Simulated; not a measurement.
## Two structures, one formula

The two ends of one reaction step of CH₁₁AlN₂, closed shell (PBE0-D4/def2-TZVP).

A:

```
15
angstrom
Al -0.4521 0.6784 -0.0492
C 0.7940 -2.7989 -0.8692
H 0.0392 0.9083 -1.5583
H -1.7832 -0.1646 0.2503
H -1.5413 2.6227 1.2667
N -1.2087 2.5664 0.3097
H 1.0983 -2.0543 -0.1330
N 0.8470 0.5853 1.2043
H -0.1241 -2.4695 -1.3559
H 1.5789 -2.9145 -1.6167
H 0.6185 -3.7535 -0.3728
H -1.9730 2.8164 -0.3096
H -0.4711 3.2547 0.2008
H 0.7518 0.0446 2.0494
H 1.8258 0.6782 0.9833
```

B:

Al1  (-0.214, -0.560, -0.792)
C2  (0.385, -2.418, -1.079)
H3  (0.163, 0.542, -1.906)
H4  (-1.682, -0.350, -0.138)
H5  (-1.246, 2.917, 1.752)
N6  (-0.854, 2.423, 0.960)
H7  (0.901, -0.479, 1.560)
N8  (0.915, 0.130, 0.749)
H9  (-0.172, -2.889, -1.897)
H10  (1.445, -2.478, -1.349)
H11  (0.233, -3.049, -0.196)
H12  (-1.565, 1.788, 0.606)
H13  (-0.680, 3.104, 0.231)
H14  (0.488, 1.038, 1.010)
H15  (1.883, 0.282, 0.491)
(Å)

Program: an electronic-structure code. Basis: def2-TZVPP. Cores are frozen in the correlated methods. B3LYP uses VWN-RPA correlation.

(1) Which structure is lower at CCSD(T), and by how much? (To be estimated.)

T1 diagnostic: at most 0.009.

Answers

(1) Computed: A, by 48.4 kJ/mol (electronic energy, against the other). By their contacts, A is a complex of AlN₂H₇ ([NH2][AlH2][NH3]) + CH₄ and B is a complex of CH₈AlN ([CH3][AlH2][NH3]) + NH₃.

All methods give the same order:

| method | E(B) − E(A) (kJ/mol) |
| --- | --- |
| SPW92 | 24.9 |
| PBE-D4 | 37.2 |
| BLYP-D4 | 47.2 |
| r2SCAN-D4 | 45.9 |
| B97M-V | 47.8 |
| PBE0-D4 | 39.8 |
| B3LYP-D4 | 48.4 |
| r2SCAN0-D4 | 46.3 |
| BHLYP-D4 | 52.1 |
| CAM-B3LYP-D4 | 49.1 |
| wB97X-V | 47.4 |
| wB97M-V | 46.5 |
| B2PLYP | 51.6 |
| PBE-QIDH | 45.1 |
| RPA on PBE | 49.6 |
| HF | 67.6 |
| MP2 | 49.8 |
| CCSD | 51.2 |
| CCSD(T) | 48.4 |

Labels in which every atom is bracketed show which atoms are joined, not bond orders.

For scale, one of the runs: CCSD(T)/def2-TZVPP, 289 basis functions, launched by `dft run in.yaml --threads 8 --pin off --events-out ev --progress --plain --max-ram 19148MiB`. Time: 94 s of wall clock on 8 CPU threads of an Arm Neoverse V2; the host was shared. Peak host memory: 8.9 GiB.
